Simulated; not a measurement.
ClHg (SMILES [Cl][Hg+]), charge +1, singlet, at a GFN2-xTB geometry (such geometries of metal compounds can be far from the true shape) (core potentials on Hg), atoms displaced at random by about 0.1 Å a coordinate.

Here is a job for the program.
Input:
```yaml
crystal:
  periodic: [false, false, false]
  atoms:
    - {symbol: Hg, position_ang: [-0.20944902, 0.03916555, -0.37210748]}
    - {symbol: Cl, position_ang: [-0.05143576, 0.08380280, 1.72947625]}
basis:
  gaussian:
    orbitals: def2-TZVP
hamiltonian:
  xc: hf
total_charge: 1
relax: {}
```

Q: What is the computed Mulliken (on the basis functions themselves) charges in atom order (HF/def2-TZVP)?

A: Hg1 1.22, Cl2 -0.22

Q: Estimate the total energy at the end of the optimisation that HF/def2-TZVP returns for this input.

A: -611.7344 Eh

Q: What is the computed number of basis functions (HF/def2-TZVP)?

A: 80
